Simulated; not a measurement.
Reaction (SMILES): CC1=C(F)OC1 [4-fluoro-3-methyl-2H-oxete] + 5 C (CH4) + O (H2O) -> C=C (C2H4) [ethene] + 2 CC (C2H6) [ethane] + CF (CH3F) [fluoromethane] + 2 CO (CH4O) [methanol]
Geometries: B3LYP-D3(BJ)/def2-TZVP minima from the program, one conformer each, not searched for the lowest.

Quantity: bond separation energy (electronic energy difference), in kJ/mol. Valence correlation only, unless marked. No spin-orbit coupling. Non-relativistic. Basis-set limits of correlation are two-point, X^-3; Hartree-Fock from the larger set. The bracket is a focal-point correction in the basis named.

```tsv
level	program	bond separation energy (kJ/mol)
revPBE/def2-TZVPD	unnamed code	(withheld)
B3LYP/def2-TZVPD	unnamed code	17.1
PBE0/def2-TZVPD	unnamed code	30.1
r2SCANh/def2-TZVPD	unnamed code	36.6
r2SCAN0-D4/def2-TZVPD	unnamed code + dftd4	30.4
HSE06/def2-TZVPD	unnamed code	(withheld)
B2GP-PLYP-D3(BJ)/def2-TZVPD	unnamed code + dftd3	22.0
B2PLYP-D3(BJ)/def2-TZVPD	unnamed code + dftd3	22.1
CCSD/STO-3G	unnamed code	14.9
CCSD/cc-pwCVTZ	unnamed code	(withheld)
RI-MP2/CBS(cc-pVTZ,cc-pVQZ)+[CCSD(T)-MP2]/cc-pVTZ	unnamed code	(withheld)
```

### Question
Complete the blanks.

### Answer

- revPBE/def2-TZVPD, bond separation energy (kJ/mol): 46.8
- HSE06/def2-TZVPD, bond separation energy (kJ/mol): 30.3
- CCSD/cc-pwCVTZ, bond separation energy (kJ/mol): 18.1
- RI-MP2/CBS(cc-pVTZ,cc-pVQZ)+[CCSD(T)-MP2]/cc-pVTZ, bond separation energy (kJ/mol): 21.5
